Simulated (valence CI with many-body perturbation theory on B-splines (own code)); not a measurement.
## Questions on Bh⁷⁵⁺

Computed by valence CI with perturbative core correlation (CI+MBPT): four valence electrons over a frozen Dirac-Fock core [Ar] 3d10, radial functions for each j: 11 s, 11 p, 10 d, 8 f, 5 g, 2 h, with the one-electron correlation potential Σ1 (screened to all orders), the two-electron term Σ2, the three-electron term Σ3, Breit, model QED; selected single and double excitations, second order for the rest, scaled by the run's own slope (own B-spline code, finite nucleus).

No measured spectrum was set against this ion. As an estimate, large intervals hold to a few tenths of a per cent, small ones and those within an open d or f shell to about a per cent. Among the levels kept, up to 570 cm⁻¹ of a level comes from second order outside the variational space, and about a tenth of that is noise between levels of different J, which matters for small intervals.

Levels are named by their leading jj configuration (3d3/2^4 stands for four electrons in 3d with j = 3/2), which in mixed levels can hold well under half, so a name can repeat and another be missing.

Rates and lifetimes use the calculated energies. Strong lines usually hold to 10 to 20 %, long lifetimes can be off by a factor of two.

**Question.** What is the ground level?

**Answer.** (4s^2 4p1/2^2) J=0, composition 67 % 4s2 4p2 3P + 32 % 4s2 4p2 1S.

**Question.** What is the ionisation energy?

**Answer.** 6651.1 eV; NIST lists 6650 ± 100 eV (theoretical).

**Question.** Where does the other parity begin?

**Answer.** At (4s 4p1/2^2 4p3/2) J=2, 916.9 eV.

**Question.** Name the longest-lived excited levels whose lifetime is computed, and their main decay.

**Answer.** (4s^2 4p1/2 4p3/2) J=2 at 728.1 eV lives 2.27 ns, mostly by E2 to (4s^2 4p1/2^2) J=0; (4s^2 4p1/2 4p3/2) J=1 at 721.4 eV lives 482 ps, mostly by M1 to (4s^2 4p1/2^2) J=0.

**Question.** How well does LS coupling describe the low levels?

**Answer.** Among the lowest 20 levels the leading LS term, summed over configurations, holds 52 % on average. For single configurations the figures are 52 % in LS and 95 % in jj coupling. Terms mix most in the J = 2 level at 1356.4 eV, where the leading one holds 26 %.

The calculation behind this took 2.6 min on one thread of Arm Neoverse V1. The host was shared with other jobs, which can slow a run.
